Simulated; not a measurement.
Reactions of `C=CCCl`.

Gas-phase electronic energies from the program, PBE0-D4/def2-TZVP geometries. CCSD(T)/CBS is the MP2 limit (def2-TZVPP, def2-QZVPP) plus CCSD(T) − MP2 in def2-TZVPP, frozen cores. This one scheme is used for every species. Elements past krypton have def2 core potentials. For In outer-core shells are correlated without core-valence functions, which leaves a few kJ/mol of doubt a bond. Each species was taken in one conformer, which may not be the lowest.

Task: Order these by ΔE at CCSD(T)/CBS, lowest first. (An estimate is asked.)
A. `C=CCCl` + `[InH3]` → `C=C[CH2][InH2]` + HCl
B. `C=CCCl` + `OC(F)(F)F` → `C=CCOC(F)(F)F` + HCl
C. `C=CCCl` + `OCO` → `C=COCO` + `CCl`
D. `C=CCCl` + `CCS` → `C=CSCC` + `CCl`

Result: A (-61.0 kJ/mol), D (-0.1 kJ/mol), B (+18.9 kJ/mol), C (+33.9 kJ/mol).

Largest T1 diagnostic: 0.014, for `[InH3]`.

Wall-clock times of runs on species here: PBE0-D4/def2-TZVP vibrational analysis (7 runs), 1.5 s to 2.4 min each. They ran on 2 to 4 threads of Arm Neoverse V1 or Intel Xeon Platinum 8259CL (where recorded). Some shared hosts; development build.
